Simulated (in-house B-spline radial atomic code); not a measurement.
Successive ionisation energies of neptunium; each step leads to the configuration of the next row (after the last: [Kr] 4d5). Dirac energy differences include first-order Breit, QED and recoil terms. NIST's values go from ground level to ground level; the uncertainty of those that are theory runs from under 0.1 % in few-electron ions to several per cent in heavy many-electron ones. Computed with a B-spline radial code for spherical atoms: Dirac-Hartree-Fock, average of the configuration, finite nuclei.

```json
{"ion": "Np45+", "configuration": "[Kr] 4d10 4f2", "ionisation energy (eV)": "2218.1", "tabulated value (eV)": "2230", "tabulated kind": "tabulated theory", "computed minus tabulated (eV)": "-11.9", "highest orbital": "4f7/2", "largest mean radius (bohr)": "0.32324"}
{"ion": "Np46+", "configuration": "[Kr] 4d10 4f1", "ionisation energy (eV)": "?", "tabulated value (eV)": "?", "tabulated kind": "tabulated theory", "computed minus tabulated (eV)": "?", "highest orbital": "?", "largest mean radius (bohr)": "?"}
{"ion": "Np47+", "configuration": "[Kr] 4d10", "ionisation energy (eV)": "2698.5", "tabulated value (eV)": "2675", "tabulated kind": "tabulated theory", "computed minus tabulated (eV)": "23.5", "highest orbital": "4d5/2", "largest mean radius (bohr)": "0.32002"}
{"ion": "Np48+", "configuration": "[Kr] 4d9", "ionisation energy (eV)": "2771.1", "tabulated value (eV)": "2745", "tabulated kind": "tabulated theory", "computed minus tabulated (eV)": "26.1", "highest orbital": "4d5/2", "largest mean radius (bohr)": "0.31865"}
{"ion": "Np49+", "configuration": "[Kr] 4d8", "ionisation energy (eV)": "?", "tabulated value (eV)": "?", "tabulated kind": "tabulated theory", "computed minus tabulated (eV)": "?", "highest orbital": "?", "largest mean radius (bohr)": "?"}
{"ion": "Np50+", "configuration": "[Kr] 4d7", "ionisation energy (eV)": "2918.2", "tabulated value (eV)": "2894", "tabulated kind": "tabulated theory", "computed minus tabulated (eV)": "24.2", "highest orbital": "4d5/2", "largest mean radius (bohr)": "0.31594"}
{"ion": "Np51+", "configuration": "[Kr] 4d6", "ionisation energy (eV)": "2992.7", "tabulated value (eV)": "2969", "tabulated kind": "tabulated theory", "computed minus tabulated (eV)": "23.7", "highest orbital": "4d5/2", "largest mean radius (bohr)": "0.3146"}
```

(1) Fill in the row of Np46+.

(2) Fill in the row of Np49+.

Where a p, d or f electron is removed, the computed value is a mean over both j, so part of the spin-orbit splitting enters the gap to the tabulated one, beside averaging over terms, missing correlation and the tabulated value's own uncertainty.

## Answers

(1) ionisation energy (eV): 2295.7; tabulated value (eV): 2310; computed minus tabulated (eV): -14.3; highest orbital: 4f7/2; largest mean radius (bohr): 0.32163.

(2) ionisation energy (eV): 2844.3; tabulated value (eV): 2817; computed minus tabulated (eV): 27.3; highest orbital: 4d5/2; largest mean radius (bohr): 0.31729.

Cost: 8 timed runs behind this needed 0.41 to 1.4 s of wall time each (median 0.61 s), on one thread (processor not recorded).
